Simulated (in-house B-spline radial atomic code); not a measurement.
**Binding energies in the neptunium ion Np⁷⁺**

NIST's tabulated ground configuration is [Xe] 4f14 5d10 5f1 6s2 6p5; each binding energy is the energy of the ion with one electron taken from that subshell, relaxed, less that of the parent. Computed with a B-spline radial code for spherical atoms: Dirac-Hartree-Fock, average of configuration, Fermi nucleus of rms radius 5.74355 fm. Energies include first-order Breit, QED and recoil terms.

| subshell | X-ray name | binding energy (eV) | -ε (eV) | relaxation (eV) |
| --- | --- | --- | --- | --- |
| 1s | K | 118768 | 119634.8 | 102.2 |
| 2s | L1 | 22538.1 | 22704.3 | 59.7 |
| 3s | M1 | 5854.5 | 5909.5 | 32.3 |
| 3d3/2 | M4 | 3958.3 | 4000.8 | 34.3 |
| 3d5/2 | M5 | 3773.1 | 3811.9 | 33.1 |
| 4s | N1 | 1613.8 | 1632.8 | 13.4 |
| 4d3/2 | N4 | 925.3 | 938.7 | 12.1 |
| 4d5/2 | N5 | 880.2 | 892.4 | 11.6 |
| 5s | O1 | 446.6 | 452.0 | 4.1 |
| 5d3/2 | O4 | 212.2 | 215.1 | 2.8 |
| 5d5/2 | O5 | 203.2 | 205.8 | 2.6 |
| 6s | P1 | 141.2 | 142.1 | 0.6 |
| 6p | - | 108.3 | 108.9 | 0.5 |
| 5f | - | 95.78 | 96.95 | 1.34 |

Relaxation = -ε minus the binding energy without Breit, QED and recoil terms.

**Question.** What does it cost to remove both a 2s and a 4d5/2 electron?

**Answer.** 23476 eV, which is 57.69 eV more than the two single binding energies together.

**Question.** What does it cost to remove both a 5s and a 5d3/2 electron?

**Answer.** 683.42 eV, which is 24.59 eV more than the two single binding energies together.

**Question.** What does it cost to remove both a 1s and a 5d3/2 electron?

**Answer.** 119010 eV, which is 28.74 eV more than the two single binding energies together.

Cost: 38 timed runs behind this took 1 to 1.5 s of wall time each (median 1.2 s), on one thread (processor not recorded).
